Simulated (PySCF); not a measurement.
Compound: CH12AlB9 (charge -2).
Structure used (PBE0-D3(BJ)/def2-SVP), in Å, numbered top down from 1:
```xyz
23
CH12AlB9 angstrom
B      0.219   -0.091   -1.312
B     -0.228    0.214    1.293
B      1.306    0.135    0.206
B      1.112   -1.478   -0.581
B     -0.707   -1.579   -0.880
B      0.802   -1.266    1.227
Al    -0.060    1.661   -0.207
B     -1.016   -1.367    0.927
B      0.086   -2.515    0.309
B     -1.315   -0.011   -0.226
H      0.405    0.098   -2.510
H     -0.440    0.676    2.409
H      2.459    0.524    0.357
H      2.066   -1.935   -1.195
H     -1.358   -2.123   -1.760
H      1.484   -1.531    2.207
C     -0.150    3.642   -0.446
H      0.844    4.110   -0.339
H     -0.816    4.105    0.303
H     -0.536    3.911   -1.444
H     -1.942   -1.721    1.643
H      0.132   -3.723    0.455
H     -2.490    0.252   -0.457
```

NICS is the negative of the GIAO shielding at a point without a nucleus: at the ring centre (0) and 1 Å above and below it (1); zz is the component along the ring normal. Level: GIAO B3LYP/pcSseg-1 (pcSseg-2 on Al) (PySCF, non-relativistic, gas phase) on the PBE0-D3(BJ)/def2-SVP geometry, one conformer.

Ring bond lengths (Å): B1–B3 1.881, B3–B4 1.805, B4–B1 1.804; B1–B3 1.881, B3–Al7 2.090, Al7–B1 2.090; B1–B4 1.804, B4–B5 1.846, B5–B1 1.806; B1–B5 1.806, B5–B10 1.805, B10–B1 1.881; B1–Al7 2.090, Al7–B10 2.091, B10–B1 1.881; B2–B3 1.882, B3–B6 1.805, B6–B2 1.805.

Question: Give the NICS values of each ring in ppm.

Answer: 
| ring | type | NICS(0) | NICS(1), two faces | NICS(1)zz, two faces | rms pucker (Å) | centre to ring atoms, mean (Å) |
| --- | --- | --- | --- | --- | --- | --- |
| B1–B3–B4 | 3-membered ring with 3 B | -46.9 | -13.7 / -30.0 | -32.6 / -38.8 | 0.00 | 1.06 |
| B1–B3–Al7 | 3-membered ring with Al and 2 B | -33.9 | -12.1 / -33.0 | -23.5 / -35.7 | 0.00 | 1.17 |
| B1–B4–B5 | 3-membered ring with 3 B | -47.3 | -13.6 / -30.0 | -32.7 / -38.3 | 0.00 | 1.05 |
| B1–B5–B10 | 3-membered ring with 3 B | -47.0 | -30.0 / -13.7 | -38.9 / -32.7 | 0.00 | 1.06 |
| B1–Al7–B10 | 3-membered ring with Al and 2 B | -33.9 | -33.0 / -12.0 | -35.8 / -23.6 | 0.00 | 1.17 |
| B2–B3–B6 | 3-membered ring with 3 B | -46.9 | -13.7 / -30.0 | -32.6 / -38.8 | 0.00 | 1.06 |

Question: What do they say, and how far can they be read as aromaticity?

Answer: 
- B1–B3–B4: mean NICS(1)zz -35.7 ppm, shielded. B1, B3, B4 have four or more neighbours, so the value isn't read as a sign of a π ring current. The two faces differ by 6.2 ppm, so no symmetry operation interchanges them. NICS(0) lies 25 ppm below the mean NICS(1).
- B1–B3–Al7: mean NICS(1)zz -29.6 ppm, shielded. B1, B3, Al7 have four or more neighbours, and the NICS criterion for π rings isn't applied. The two faces differ by 12.2 ppm, so no symmetry operation interchanges them. NICS(0) lies 11 ppm below the mean NICS(1).
- B1–B4–B5: mean NICS(1)zz -35.5 ppm, shielded. B1, B4, B5 have four or more neighbours; no verdict on aromaticity is drawn. The two faces differ by 5.6 ppm, so no symmetry operation interchanges them. NICS(0) lies 25 ppm below the mean NICS(1).
- B1–B5–B10: mean NICS(1)zz -35.8 ppm, shielded. B1, B5, B10 have four or more neighbours, so the value isn't read as a sign of a π ring current. The two faces differ by 6.2 ppm, so no symmetry operation interchanges them. NICS(0) lies 25 ppm below the mean NICS(1).
- B1–Al7–B10: mean NICS(1)zz -29.7 ppm, shielded. B1, Al7, B10 have four or more neighbours, and the NICS criterion for π rings isn't applied. The two faces differ by 12.2 ppm, so no symmetry operation interchanges them. NICS(0) lies 11 ppm below the mean NICS(1).
- B2–B3–B6: mean NICS(1)zz -35.7 ppm, shielded. B2, B3, B6 have four or more neighbours, so the value isn't read as a sign of a π ring current. The two faces differ by 6.2 ppm, so no symmetry operation interchanges them. NICS(0) lies 25 ppm below the mean NICS(1).

Question: What is the mean of the two in-plane components of NICS at the second NICS(1) probe listed for ring B1–B4–B5, 1 Å off the ring?

Answer: The isotropic value is a third of the trace: (3 × -30.0 − (-38.3))/2 = -25.9 ppm.

Question: List the ring angles.

Answer: 
- B1–B3–B4: B1 58.6°, B3 58.6°, B4 62.8°; sum 180.0° against 180° for a flat convex ring.
- B1–B3–Al7: B1 63.3°, B3 63.2°, Al7 53.5°; sum 180.0° against 180° for a flat convex ring.
- B1–B4–B5: B1 61.5°, B4 59.3°, B5 59.2°; sum 180.0° against 180° for a flat convex ring.
- B1–B5–B10: B1 58.6°, B5 62.8°, B10 58.6°; sum 180.0° against 180° for a flat convex ring.
- B1–Al7–B10: B1 63.3°, Al7 53.5°, B10 63.2°; sum 180.0° against 180° for a flat convex ring.
- B2–B3–B6: B2 58.6°, B3 58.6°, B6 62.8°; sum 180.0° against 180° for a flat convex ring.

Question: How do the values depend on the level or the medium?

Answer: 
```json
{"level": "B3LYP/pcSseg-1 (pcSseg-2 on Al), gas", "NICS(0), B1–B3–B4": "-46.9", "mean NICS(1)zz, B1–B3–B4": "-35.7", "NICS(0), B1–B3–Al7": "-33.9", "mean NICS(1)zz, B1–B3–Al7": "-29.6", "NICS(0), B1–B4–B5": "-47.3", "mean NICS(1)zz, B1–B4–B5": "-35.5"}
{"level": "PBE/pcSseg-1 (pcSseg-2 on Al), gas", "NICS(0), B1–B3–B4": "-46.6", "mean NICS(1)zz, B1–B3–B4": "-35.5", "NICS(0), B1–B3–Al7": "-33.6", "mean NICS(1)zz, B1–B3–Al7": "-29.4", "NICS(0), B1–B4–B5": "-47.0", "mean NICS(1)zz, B1–B4–B5": "-35.4"}
{"level": "PBE0/pcSseg-1 (pcSseg-2 on Al), gas", "NICS(0), B1–B3–B4": "-48.0", "mean NICS(1)zz, B1–B3–B4": "-36.7", "NICS(0), B1–B3–Al7": "-34.9", "mean NICS(1)zz, B1–B3–Al7": "-30.6", "NICS(0), B1–B4–B5": "-48.3", "mean NICS(1)zz, B1–B4–B5": "-36.5"}
```

The geometry is the same throughout.

Wall time of the runs with 23 atoms in the input: B3LYP/pcSseg-1 Al:pcSseg-2 NMR shielding, 75 s; PBE0/pcSseg-1 Al:pcSseg-2 NMR shielding, 1.7 min; PBE/pcSseg-1 Al:pcSseg-2 NMR shielding, 1.9 min. They ran on one thread of Arm Neoverse V1. The times give a sense of scale, and aren't a controlled comparison. The hosts were shared with other jobs.
